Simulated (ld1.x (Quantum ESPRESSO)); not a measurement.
**Varying the TM potential for Es (Z = 99)**

Base potential:

ld1.x (Quantum ESPRESSO) 7.5 input, shortened:

```
&input
   title='Es', zed=99., rel=2, dft='PBE', iswitch=3,
   config='[Rn] 5f10 6d1 7s0 7p0', rel_dist='average'
 /
 &inputp
   pseudotype=2, tm=.true., lloc=2,
   nlcc=.true., new_core_ps=.true., rcore=1.40
 /
3
6S  1  0   2.00   0.00  1.35  1.35  0.0
6P  2  1   6.00   0.00  2.45  2.45  0.0
6D  3  2   1.00   0.00  3.60  3.60  0.0
 &test
   configts(1)='6s2 6p6 6d1 7s0 7p0'
 /
```

Open shells are filled in proportion to 2j + 1 (rel_dist='average').

All-electron outer shells of the reference configuration (PBE, scalar-relativistic, ld1.x):

```
shell  level (eV)  outermost node (bohr)  outermost maximum (bohr)
   6s      -76.64                   0.67                      1.15
   6p      -42.02                   0.77                      1.41
   5f      -23.42                   0.38                      0.84
   7s      -16.59                   1.50                      2.84
   6d      -14.58                   0.92                      2.05
   7p      -10.78                   1.91                      3.78
```

Cutoffs, loose and tight: the cutoffs (Ry, on a coarse ladder) from which the occupation-weighted sum of valence levels, in a spherical-Bessel basis at the reference potential, stays within 10 and 1 mRy of its value at 400 Ry. They do not see the model core or the augmentation charge, which bear on the density cutoff. Test errors are all-electron minus pseudo excitation energies from the reference, over the configurations 6s2 6p6 6d1 7s2 7p0; 6s2 6p6 6d1 7s1 7p0; 6s2 6p6 6d0 7s0 7p0; 6s2 6p6 6d2 7s1 7p0; 6s2 6p6 6d0 7s2 7p1; 6s2 6p5 6d1 7s2 7p0; 6s2 6p6 6d2 7s0 7p0. A dash means not determined; rows that change the core or the reference have their own tests.

```csv
change,outcome,"cutoff, loose","cutoff, tight",bound ghosts,largest test error (meV)
base,"generated, misses its reference levels by 0.56 eV",70 Ry,140 Ry,none,+2526
wave 6p (bound): rc 2.45 bohr becomes 6p (bound): rc 1.84 bohr,"generated, misses its reference levels by 0.56 eV",70 Ry,140 Ry,none,+2514
wave 6p (bound): rc 2.45 bohr becomes 6p (bound): rc 2.08 bohr,"generated, misses its reference levels by 0.56 eV",70 Ry,140 Ry,none,+2524
wave 6p (bound): rc 2.45 bohr becomes 6p (bound): rc 2.34 bohr,"generated, misses its reference levels by 0.56 eV",70 Ry,140 Ry,none,+2528
wave 6p (bound): rc 2.45 bohr becomes 6p (bound): rc 2.70 bohr,"generated, misses its reference levels by 0.56 eV",70 Ry,140 Ry,none,+2523
wave 6p (bound): rc 2.45 bohr becomes 6p (bound): rc 2.96 bohr,"generated, misses its reference levels by 0.56 eV",70 Ry,140 Ry,none,+2521
wave 6p (bound): rc 2.45 bohr becomes 6p (bound): rc 3.08 bohr,"generated, misses its reference levels by 0.56 eV",70 Ry,140 Ry,none,+2520
wave 6p (bound): rc 2.45 bohr becomes 6p (bound): rc 3.36 bohr,"generated, misses its reference levels by 0.56 eV",70 Ry,140 Ry,none,+2522
wave 6p (bound): rc 2.45 bohr becomes 6p (bound): rc 3.72 bohr,"generated, misses its reference levels by 0.56 eV",70 Ry,140 Ry,none,+2530
```

(1) What comes out with this change to the base: wave 6p (bound): rc 2.45 bohr becomes 6p (bound): rc 1.64 bohr?

## Answers

(1) outcome: generated, misses its reference levels by 0.56 eV; cutoff, loose: 80 Ry; cutoff, tight: 140 Ry; bound ghosts: none; largest test error (meV): +2506.

Reading the sweep of the p radius (base included, trends over the rows without a ghost): The loose cutoff stays near 70 Ry. The median size of the test errors (rows with all tests solved) stays near 943.8 meV.

Timing: 10 timed runs behind this needed 2.9 to 4.2 s of wall time each (median 2.9 s), on one thread (processor not recorded).
